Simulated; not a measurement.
Values are calculated unless marked as measured or tabulated.
Ionisation ladder of antimony, from Sb I to Sb XXII. Each ion is in the ground configuration listed by NIST, and IE = E(next ion) - E(this ion). Level of theory: Dirac Kohn-Sham, relativistic LDA (MacDonald-Vosko exchange, VWN5 correlation), spin-unpolarised, spherical densities, finite nucleus; open shells fill j = l - 1/2 first; Fermi nuclear charge, rms radius 4.6802 fm (a radial shooting solver on a logarithmic mesh with Libxc functionals).

| species | configuration | E (hartree) | IE, Delta-SCF (eV) | <r> HOMO (bohr) | IE, NIST (eV) | kind | error (eV) |
|---|---|---|---|---|---|---|---|
| Sb I | [Kr] 4d10 5s2 5p3 | -6468.88831 | 8.148 | 2.97 | 8.608 | exp. | -0.460 |
| Sb II | [Kr] 4d10 5s2 5p2 | -6468.58888 | 16.673 | 2.60 | 16.63 | exp. | +0.047 |
| Sb III | [Kr] 4d10 5s2 5p1 | -6467.97614 | 25.398 | 2.43 | 25.324 | exp. | +0.074 |
| Sb IV | [Kr] 4d10 5s2 | -6467.04278 | 44.746 | 2.02 | 43.80 | exp. | +0.942 |
| Sb V | [Kr] 4d10 5s1 | -6465.39838 | 55.777 | 1.94 | 55.0 | semi-emp. | +0.777 |
| Sb VI | [Kr] 4d10 | -6463.34861 | 99.448 | 1.01 | 99.51 | exp. | -0.062 |
| Sb VII | [Kr] 4d9 | -6459.69397 | 120.32 | 0.980 | 117 | theory | +3.3 |
| Sb VIII | [Kr] 4d8 | -6455.27241 | 142.11 | 0.955 | 139 | theory | +3.1 |
| Sb IX | [Kr] 4d7 | -6450.04986 | 164.78 | 0.932 | 162 | theory | +2.8 |
| Sb X | [Kr] 4d6 | -6443.99438 | 188.27 | 0.911 | 185 | theory | +3.3 |
| Sb XI | [Kr] 4d5 | -6437.07574 | 212.54 | 0.891 | 214 | theory | -1.5 |
| Sb XII | [Kr] 4d4 | -6429.26510 | 239.42 | 0.866 | 238 | theory | +1.4 |
| Sb XIII | [Kr] 4d3 | -6420.46654 | 265.34 | 0.849 | 265 | theory | +0.3 |
| Sb XIV | [Kr] 4d2 | -6410.71531 | 291.97 | 0.833 | 292 | theory | 0.0 |
| Sb XV | [Kr] 4d1 | -6399.98552 | 319.28 | 0.818 | 317 | theory | +2.3 |
| Sb XVI | [Kr] | -6388.25211 | 420.63 | 0.768 | 420 | theory | +0.6 |
| Sb XVII | [Ar] 3d10 4s2 4p5 | -6372.79421 | 450.25 | 0.759 | 447 | theory | +3.2 |
| Sb XVIII | [Ar] 3d10 4s2 4p4 | -6356.24800 | 480.28 | 0.750 | 479 | theory | +1.3 |
| Sb XIX | [Ar] 3d10 4s2 4p3 | -6338.59793 | 510.70 | 0.741 | 510 | theory | +0.7 |
| Sb XX | [Ar] 3d10 4s2 4p2 | -6319.82991 | 554.40 | 0.716 | 552 | theory | +2.4 |
| Sb XXI | [Ar] 3d10 4s2 4p1 | -6299.45620 | 586.14 | 0.708 | 584 | theory | +2.1 |
| Sb XXII | [Ar] 3d10 4s2 | -6277.91602 | 663.30 | 0.692 | 657 | theory | +6.3 |

Reference values: NIST Atomic Spectra Database (exp. = measured, semi-emp. = semi-empirical, theory = theoretical value adopted there). Errors are taken from the NIST values before rounding. The ionisation energy per charge of the ion left behind rises most, in proportion, at Sb VI ([Kr] 4d10), from 11.155 to 16.575 eV. Against the entries that are not theoretical the mean signed error is -0.2 % and the largest -5.3 %. Spin polarisation and multiplet splitting are left out, so open shells lie too high by an amount that depends on their filling.

Beside tabulated values, note that spin-unpolarised runs miss the spin-polarisation part of the exchange energy of open shells.

Time and hardware: 23 timed runs behind this took 0.08 to 0.14 s of wall time each (median 0.11 s), on one thread (processor not recorded).
